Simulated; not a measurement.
Computed with an electronic-structure code on PBE0-D4/def2-TZVP structures; ΔE is electronic, products minus reactants. CCSD(T)/CBS adds triple-zeta CCSD(T) − MP2 to the extrapolated MP2 energy (def2 sets, frozen cores). This one scheme is used for every species. Functionals use def2-TZVPP. B3LYP here is the variant with VWN-RPA as its local correlation; programs differ in this. HSE06 is defined as in plane-wave codes. Scalar relativity is left out up to krypton.

Consider the ligand exchange at a Zn–F bond: `[F][ZnH]` + NH₃ → `[NH2][ZnH]` + H–F.

**Question.** Is it downhill or uphill in electronic energy at CCSD(T)/CBS, and by how much? (An estimate is asked.)

**Answer.** Computed: Uphill: ΔE = +67.6 kJ/mol.

**Question.** What do these levels give: B97M-V, PBE0-D4, HSE06-D4, ωB97X-V, PBE-QIDH, PBE, PBE0, B3LYP, r2SCANh, HSE06, LC-ωPBE, SCS-MP2/def2-TZVPP? (An estimate is asked.)

**Answer.** The calculation gave: B97M-V 80.8, PBE0-D4 67.4, HSE06-D4 67.3, ωB97X-V 73.9, PBE-QIDH 65.9, PBE 70.3, PBE0 68.9, B3LYP 76.5, r2SCANh 72.5, HSE06 68.7, LC-ωPBE 71.5, SCS-MP2/def2-TZVPP 66.3 kJ/mol.

Largest T1 diagnostic among the species: 0.018.

Leaving LDA and LC-ωPBE aside and taking each functional with its dispersion term where it has one, the values spread over 14.9 kJ/mol, from PBE-QIDH to B97M-V. LDA lies −12.4 kJ/mol from PBE without D4. In def2-TZVPP, CCSD(T) changes the Hartree–Fock value by −20.8 kJ/mol (the triples alone add −2.6 kJ/mol) and MP2 by −26.4 kJ/mol. At CCSD(T), def2-SVP lies +15.6 kJ/mol from the extrapolated value and def2-TZVPP −2.1 kJ/mol.

Wall times of runs on species here (2 to 5 atoms): CCSD(T)/def2-SVP single point (2 runs), 0.15 to 0.51 s each; CCSD(T)/def2-TZVPP single point (2 runs), 0.25 to 1.6 s each; wB97X-V/def2-TZVPP single point (4 runs), 0.4 to 3.3 s each; PBE0-D4/def2-TZVP vibrational analysis (4 runs), 1.2 to 24 s each. They ran on 2 threads of AMD EPYC 7R13 (where recorded). Some hosts were shared with other jobs. The program was a development build.
